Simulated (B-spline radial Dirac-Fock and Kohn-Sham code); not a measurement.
## Binding energies of Ga³⁺

System: Ga³⁺, [Ar] 3d10, inside a Watson sphere of charge -3 and radius 2.7 Å (a model of the Madelung potential; inside it an electron's potential energy is raised by 16.0 eV); nuclear rms radius 3.9973 fm (A = 69).

Level of theory: relaxed Dirac-Fock hole states (ΔSCF) with Breit and QED corrections and a finite nucleus; an atomic code on a B-spline grid. Electron correlation is not included. Energies are counted from the vacuum level.

All terms are in eV, carry their sign (relaxation lowers the binding energy) and add up to the binding energy; ⟨r⟩ is the mean radius of the orbital in the initial state.

```
subshell  −ε (Koopmans)  relaxation   Breit  self-energy  vacuum polarisation  binding energy  ⟨r⟩ (bohr)
       K        10464.7      -47.37  -13.62        -7.23                 0.69         10397.1       0.049
      L1         1358.8      -23.10   -0.98        -0.76                 0.07          1334.0       0.217
      L2         1199.4      -25.12   -1.71         0.08                 0.00          1172.7       0.188
      L3         1171.4      -24.77   -1.11         0.02                -0.01          1145.6       0.192
      M1          196.2       -5.14   -0.10        -0.12                 0.01           190.8       0.651
      M2          143.1       -4.90   -0.18         0.01                 0.00           138.0       0.672
      M3          139.2       -4.72   -0.10         0.00                 0.00           134.4       0.682
      M4          49.36       -4.15   -0.01         0.01                 0.00           45.20       0.774
      M5          48.83       -4.08    0.02         0.00                 0.00           44.77       0.779
```

For the deepest level, K (1s), the Breit terms make up -0.131 % of the binding energy, QED -0.063 % and orbital relaxation -0.456 %.

Spin-orbit splittings: 2p 27.11 eV, 3p 3.62 eV, 3d 0.44 eV.

Values without a named source are computed, but for edge energies of neutral atoms, which are taken from tables.
